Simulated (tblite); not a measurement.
Species: C7H9PS.
Atom-mapped SMILES: `[CH:1]#[C:2][CH2:3][P:4]1(=[S:5])[CH2:6][CH:7]=[CH:8][CH2:9]1` (hydrogens: H10 on C1; H11, H12 on C3; H13, H14 on C6; H15 on C7; H16 on C8; H17, H18 on C9)

Geometry (GFN2-xTB, Å), atoms numbered from 1 in this order:
```xyz
18
C7H9PS angstrom
C      2.0551    1.8539   -0.3620
C      1.9722    0.6765   -0.1592
C      1.8070   -0.7331    0.0786
P      0.0133   -1.2213    0.0379
S     -0.3033   -3.1100    0.3308
C     -0.8496   -0.0304    1.1678
C     -1.7560    0.7420    0.2612
C     -1.6662    0.5265   -1.0399
C     -0.6669   -0.4790   -1.5199
H      2.1584    2.8827   -0.5379
H      2.1950   -1.0200    1.0622
H      2.3204   -1.3291   -0.6841
H     -0.1337    0.6255    1.6717
H     -1.4090   -0.5815    1.9296
H     -2.4513    1.4407    0.6997
H     -2.2818    1.0315   -1.7679
H      0.1238   -0.0096   -2.1124
H     -1.1361   -1.2589   -2.1269
```

Computed values, GFN2-xTB/tblite, gas phase, harmonic and unscaled. Errors from tens to a few hundred cm⁻¹ against measured bands are possible. One conformer, not necessarily the lowest.

Question: How many normal modes are there?

Answer: 18 atoms, non-linear: 3N − 6 = 48.

Question: What is the point group of the computed structure, and how do the modes divide by symmetry?

Answer: Cs. The vibrations span 27 a′ + 21 a″.

Question: How many distinct wavenumbers does the calculation give?

Answer: 48: Cs has no degenerate species.

Question: How many fundamentals are allowed in the infrared by symmetry?

Answer: 48 of 48: in Cs every mode is allowed. All fundamentals are allowed in the Raman spectrum.

Question: How far is the lowest real mode excited at 200 K, as a harmonic oscillator?

Answer: 60.6 cm⁻¹ is a vibrational temperature θ of 87 K. The population of v = 1 over v = 0 is exp(−θ/T) = 0.65, and the mean quantum number is 1.8.

Hardware: an Arm Neoverse N1 with one thread, no GPU, on a shared host. Cost: 1.3 s of wall time. This covers the Hessian and the dipole derivatives.
